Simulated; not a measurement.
Input (CCSD(T)/aug-cc-pVDZ):

Input:
```yaml
crystal:
  periodic: [false, false, false]
  atoms:
    - {symbol: C, position_ang: [-0.00000000, -0.00000000, -0.63123353]}
    - {symbol: N, position_ang: [0.00000000, 0.00000000, 0.54105731]}
basis:
  gaussian:
    orbitals: aug-cc-pVDZ
total_charge: 2
magnetization: {spin_polarized: true, initial_magnetization: 1}
correlation: {method: ccsd_t, electrons: outside_noble_gas}
```

End of the output:

```
mean field evaluation 896: about -2472.4103 eV, gradient 3.4e-2 eV
mean field -2473.51470988 eV, -90.8999889794 hartree, gradient 2.2e-6 eV, S^2 2.080947; 16 other end points of the search recorded, 0 dependent functions left out
determinant -2473.51470988 eV, -90.8999889794 hartree, with singles and doubles -2477.76653845 eV, -91.0562407977 hartree
determinant -2472.48449664 eV, -90.8621293413 hartree, with singles and doubles -2477.24520521 eV, -91.0370821544 hartree
determinant -2472.47301583 eV, -90.8617074292 hartree, with singles and doubles -2477.46508024 eV, -91.0451624127 hartree
determinant -2472.47253724 eV, -90.8616898414 hartree, with singles and doubles -2477.15778053 eV, -91.0338693566 hartree
determinant -2472.41331112 eV, -90.8595133217 hartree, with singles and doubles -2477.09454836 eV, -91.0315456171 hartree
determinant -2472.39277672 eV, -90.8587586963 hartree, with singles and doubles -2477.46936069 eV, -91.0453197162 hartree
determinant -2472.27045852 eV, -90.8542635853 hartree, with singles and doubles -2477.21513270 eV, -91.0359770098 hartree
determinant -2471.04484891 eV, -90.8092232629 hartree, with singles and doubles -2476.41406463 eV, -91.0065383013 hartree
determinant -2470.99377856 eV, -90.8073464623 hartree, with singles and doubles -2476.18245259 eV, -90.9980267158 hartree
determinant -2469.68142427 eV, -90.7591183318 hartree, with singles and doubles -2477.53645854 eV, -91.0477855167 hartree
determinant -2473.51470988 eV, -90.8999889794 hartree, with singles and doubles -2477.90783510 eV, -91.0614333537 hartree
determinant -2472.48449664 eV, -90.8621293413 hartree, with singles and doubles -2477.26049765 eV, -91.0376441412 hartree
determinant -2472.47301583 eV, -90.8617074292 hartree, with singles and doubles -2477.87480532 eV, -91.0602195315 hartree
determinant -2472.39277672 eV, -90.8587586963 hartree, with singles and doubles -2477.61172963 eV, -91.0505516784 hartree
determinant -2469.68142427 eV, -90.7591183318 hartree, with singles and doubles -2477.59869303 eV, -91.0500725923 hartree
2 core orbitals not correlated
reference -2473.51470988 eV, -90.8999889794 hartree; 4, 3 occupied and 40, 41 virtual orbitals, 472 factors
second order -3.11012466 eV of doubles, -0.00000000 eV of singles
coupled cluster: 0.11 GiB planned
cycle   1  -4.39312229 eV  change    2.9e-6 eV  update   2.7e-6
cycle   2  -4.39311669 eV  change    5.6e-6 eV  update   2.0e-6
cycle   3  -4.39311318 eV  change    3.5e-6 eV  update   1.0e-6
cycle   4  -4.39311104 eV  change    2.1e-6 eV  update   6.4e-7
coupled cluster: 0.11 GiB planned
perturbative correction -0.21138966 eV, -0.0077684266 hartree
WARN: the results are in doubt because among natural orbitals full CI differs from the method by -0.184 eV
Total energy: -2478.11921057 eV, -91.0692012588 hartree
In doubt: among natural orbitals full CI differs from the method by -0.184 eV
```

This state (charge 2, doublet) is run at the relaxed geometry of the species with charge 1 and multiplicity 1.

The program attaches cautions to this result: large difference.

The determinant is spin-contaminated: <S^2> is 2.08 against 0.75 for a pure state.
